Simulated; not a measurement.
A set of 12 reactions (atomization), with CCSD(T)/CBS values in kJ/mol:

```csv
reaction,ΔE
`CC(F)(F)F` → 2 C• + 3 F• + 3 H•,3181.8
`[Br][SbH][Br]` → 2 Br• + H• + Sb•,840.8
`[AlH2][BH]O[SiH3]` → Al• + B• + 6 H• + O• + Si•,3164.2
`[GeH3][Te][GeH3]` → 2 Ge• + 6 H• + Te•,2293.0
`C[Se][Sn]([CH3])([F])[Cl]` → 2 C• + Cl• + F• + 6 H• + Se• + Sn•,4154.8
`Cl[C]1=[CH][SnH2]1` → 2 C• + Cl• + 3 H• + Sn•,2201.4
`C[CH2][In]([Cl])[CH](C)C` → 5 C• + Cl• + 12 H• + In•,7043.1
`CB[CH2][SbH2]` → B• + 2 C• + 8 H• + Sb•,4105.5
`CCC(C)(C)C(C)C` → 8 C• + 18 H•,10376.9
`C#C[SiH2][GeH3]` → 2 C• + Ge• + 6 H• + Si•,3396.0
`[F][Al]([F])[CH]1CC1` → Al• + 3 C• + 2 F• + 5 H•,4606.2
`F[SiH]([SiH3])[CH2][AlH2]` → Al• + C• + F• + 8 H• + 2 Si•,4202.4
```

Program: an electronic-structure code. Geometries: PBE0-D4/def2-TZVP. ΔE: electronic, gas phase. CBS: MP2 limit from def2 TZ/QZ plus the TZ coupled-cluster correction, frozen cores. This one scheme is used for every species, atoms too. Functionals use def2-TZVPP. B3LYP here is the variant with VWN-RPA as its local correlation; programs differ in this. No spin–orbit coupling; open shells (•) take unrestricted orbitals. Spin–orbit coupling would lower the free atoms: a little for Al, B, C, Cl, F, O, Si; clearly for Br, Ge, Se; strongly for In, Sn, Te. def2 core potentials past Kr. Bonds to Br, Ge, In, Sb, Se, Sn, Te are less sure, by a few kJ/mol each and by 10 to 20 or more in all where they break to atoms, as the def2 sets lack core-valence functions. Scalar relativity is left out up to krypton. Each species was taken in one conformer, which may not be the lowest.

Q: Give the mean, mean absolute and largest difference (level minus CCSD(T)/CBS, kJ/mol) for: PBE-D4, r2SCAN-D4, PBE0-D4, B3LYP-D4, ωB97M-V, B2PLYP, r2SCAN, HF/def2-TZVPP, SCS-MP2/def2-TZVPP, CCSD/def2-TZVPP, CCSD(T)/def2-TZVPP, HF/def2-QZVPP, HF/CBS(def2), CCSD/CBS(def2). (An estimate is asked.)

A: The calculation gave: 
```
             level     mean  mean absolute  largest
            PBE-D4     44.8           62.9    160.0
         r2SCAN-D4      1.0           11.2    -27.7
           PBE0-D4     -9.0           30.9     67.7
          B3LYP-D4    -20.4           25.0    -56.5
           ωB97M-V     -9.8           19.0    -61.4
            B2PLYP    -62.9           62.9   -110.2
            r2SCAN     -5.7           11.5    -32.8
     HF/def2-TZVPP  -1079.0         1079.0  -2493.0
SCS-MP2/def2-TZVPP    -76.7           76.7   -146.3
   CCSD/def2-TZVPP   -160.4          160.4   -320.9
CCSD(T)/def2-TZVPP   -102.5          102.5   -203.1
     HF/def2-QZVPP  -1073.4         1073.4  -2486.5
      HF/CBS(def2)  -1072.5         1072.5  -2485.3
    CCSD/CBS(def2)    -57.9           57.9   -117.8
```

The largest T1 diagnostic in the set is 0.018, for Al• (customary mark 0.045).

CCSD(T)/CBS is a level of theory with its own doubt, and the functionals carry their triple-zeta basis error, so these figures describe this set and don't rank the functionals.

Wall times of runs on species here (4 to 26 atoms): PBE-D4/def2-TZVPP single point (12 runs), 1.4 to 19 s each on 2 to 6 threads, plus one NVIDIA H100 GPU for 3 of the runs; r2SCAN-D4/def2-TZVPP single point (12 runs), 2.2 to 18 s each on 2 to 6 threads, plus one NVIDIA H100 GPU for 3 of the runs; B97M-V/def2-TZVPP single point (9 runs), 3.8 to 19 s each on 2 to 6 threads, plus one NVIDIA H100 GPU for 3 of the runs; wB97M-V/def2-TZVPP single point (12 runs), 4.6 to 29 s each on 2 to 6 threads, plus one NVIDIA H100 GPU for 3 of the runs; PBE0-D4/def2-TZVP relaxation (12 runs), 12 to 88 s each on 2 to 6 threads, plus one NVIDIA H100 GPU for 3 of the runs; PBE0-D4/def2-TZVP vibrational analysis (6 runs), 60 s to 2 min each on 2 to 4 threads. They ran on various Arm Neoverse and Intel Xeon processors (where recorded). Some hosts and some GPUs were shared, so the times are rough. The program was a development build.
